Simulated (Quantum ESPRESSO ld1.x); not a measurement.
Q: All-electron atom: Fm67+ in [Ar] 3d10 4s2 4p3 (the NIST ground configuration). All-electron calculation, Dirac Kohn-Sham, PBE, spin-unpolarised, spherical densities, point nucleus; open shells are shared between the two j in proportion to 2j + 1. Program: ld1.x of Quantum ESPRESSO 7.5. Some entries of the table are withheld. Estimate them.

| orbital | occ. | eigenvalue (Ry) | <r> (bohr) | <1/r> (bohr^-1) |
|---|---|---|---|---|
| 1s1/2 | 2 | -10799.6 | 0.01196 | 145.0 |
| 2s1/2 | 2 | -2338.47 | 0.04928 | 37.43 |
| 2p1/2 | 2 | -2271.33 | 0.03941 | 37.21 |
| 2p3/2 | 4 | -1839.31 | 0.05076 | 25.17 |
| 3s1/2 | 2 | (1) | (2) | (3) |
| 3p1/2 | 2 | -795.915 | 0.1187 | 13.53 |
| 3p3/2 | 4 | -690.122 | 0.1377 | 10.33 |
| 3d3/2 | 4 | -648.006 | (4) | 10.20 |
| 3d5/2 | 6 | -627.354 | (5) | 9.622 |
| 4s1/2 | 2 | -403.310 | 0.2528 | 6.544 |
| 4p1/2 | 1 | -390.385 | (6) | 6.449 |
| 4p3/2 | 2 | -353.333 | (7) | 5.319 |
| 4d3/2 | 0 | -335.022 | 0.2598 | 5.201 |
| 4d5/2 | 0 | -327.625 | 0.2668 | 4.991 |
| 5s1/2 | 0 | (8) | 0.4241 | 3.806 |

A: 
(1) 3s1/2 eigenvalue (Ry): -825.061
(2) 3s1/2 <r> (bohr): 0.1272
(3) 3s1/2 <1/r> (bohr^-1): 13.68
(4) 3d3/2 <r> (bohr): 0.1179
(5) 3d5/2 <r> (bohr): 0.1233
(6) 4p1/2 <r> (bohr): 0.2473
(7) 4p3/2 <r> (bohr): 0.2742
(8) 5s1/2 eigenvalue (Ry): -238.465

The run behind this took 0.72 s of wall time on one thread of Intel Xeon at 2.6 GHz. The host was shared with other jobs.
